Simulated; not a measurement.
Numerical settings for neutral dubnium, [Rn] 5f14 6d3 7s2. All-electron calculation, Dirac Kohn-Sham, PBE, spin-unpolarised, spherical densities, point nucleus; open shells are shared between the two j in proportion to 2j + 1. Program: a radial shooting solver on a logarithmic mesh with Libxc functionals. The defaults (mesh step 0.008 in ln r, mesh end at 40 bohr or more with all orbitals vanishing there, Anderson mixing 0.5 over 9 steps, residual threshold near 1e-9 with the energy settled to 1e-9 hartree or 1e-11 of itself, here a cap of 50 iterations) give E = -39792.993 hartree and 6d5/2 at -2.520 eV in 15 iterations. Run on one thread of a shared host, so times are rough (Arm Neoverse N1): 0.34 s of CPU time, 0.34 s wall, 15 iterations on 2728 mesh points. Changes against that run (0 stands for a change within the tolerance of the run):

setting                     iterations         converged  E (mhartree)  e(6d5/2) (meV)  CPU (s)
mesh step in ln r 0.12               4                no      diverged               -     0.02
mesh step in ln r 0.003             15               yes             0               0     0.84
mesh step in ln r 0.012             15               yes             0               0     0.23
mesh end (bohr) 1                   14  level above zero     +4.97e+05       +1.04e+06     0.21
mesh end (bohr) 400                 15               yes             0               0     0.33
residual threshold 1e-13            23               yes             0               0     0.42
residual threshold 1e-16            50                no             0               0     0.57
mixing 0.05                         26               yes             0               0     0.56
linear mixing, mixing 0.05          50                no         +12.3            -175     0.89
linear mixing, mixing 1             50                no     +2.76e+06       +2.53e+03      4.1
mixing history 2                    25               yes             0               0     0.45
iteration cap 3                      3                no          +104            -101     0.09

Settled on a wrong energy, with an occupied level pushed above zero by the early mesh end: mesh end (bohr) 1 (+497 hartree). Apart from these: no run marked as converged misses the energy by more than 1 mhartree. A mesh that ends early acts as a hard wall.
